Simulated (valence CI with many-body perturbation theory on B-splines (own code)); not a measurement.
## Fm XIX in brief

Method: relativistic CI+MBPT: four valence electrons over a frozen Dirac-Fock core [Xe] 4f14 5d10, a basis of 8 s, 8 p, 9 d, 9 f, 6 g, 3 h, 2 i functions for each j, with the one-electron correlation potential Σ1, the two-electron term Σ2, the three-electron term Σ3, Breit, model QED; selected CI, second order for the rest, scaled by the run's own slope (own B-spline code, finite nucleus).

No measured spectrum was set against this ion. As an estimate, terms of the open shell hold to a few per cent of their energy, and close levels can change places; configurations with another count of f electrons can be misplaced by thousands of cm⁻¹. Core correlation moves these levels by up to 16000 cm⁻¹, and in measured spectra 5 to 20 % of such shifts remained as error; rates that hang on mixing are uncertain with them.

Levels are named by their leading jj configuration (3d3/2^4 stands for four electrons in 3d with j = 3/2), which in mixed levels can hold well under half, so a name can repeat and another be missing.

Rates and lifetimes use the calculated energies. Strong lines usually hold to 10 to 20 %, long lifetimes can be off by a factor of two.

**Question.** What is the ground level?

**Answer.** (5f5/2^2 6s^2) J=4, composition 82 % 5f2.6s2 3H + 15 % 5f2.6s2 1G, g = 0.835.

**Question.** What is the ionisation energy?

**Answer.** 364.2 eV; NIST lists 377 ± 19 eV (theoretical).

**Question.** Among levels below 32.348 eV, which E1 lines absorb most strongly from the ground level?

**Answer.** to (5f5/2^2 6s 6p1/2) J=4 at 39.37 nm, f = 0.0434; to (5f5/2^2 6s 6p1/2) J=5 at 40.80 nm, f = 0.0330; to (5f5/2^2 6s 6p1/2) J=3 at 40.16 nm, f = 0.0316.

**Question.** How well does LS coupling describe the low levels?

**Answer.** Among the lowest 20 levels the leading LS term, summed over configurations, holds 68 % on average. For single configurations the figures are 67 % in LS and 87 % in jj coupling. Terms mix most in the J = 2 level at 8.115 eV, where the leading one holds 40 %.

**Question.** Name the longest-lived excited levels whose lifetime is computed, and their main decay.

**Answer.** (5f5/2^2 6s^2) J=2 at 1.176 eV lives 2200 s, mostly by E2 to (5f5/2^2 6s^2) J=4; (5f5/2^2 6s^2) J=0 at 4.750 eV lives 1.99 s, mostly by E2 to (5f5/2^2 6s^2) J=2; (5f5/2 6s^2 6p1/2) J=3 at 6.954 eV lives 46.0 ms, mostly by E2 to (5f5/2^2 6s^2) J=4.

**Question.** Where does the other parity begin?

**Answer.** At (5f5/2^3 6s) J=4, 22.337 eV.

Cost: the calculation behind this took 8.3 min (wall time) on one thread of Intel Xeon at 2.3 GHz. The host was shared, so the time is rough.
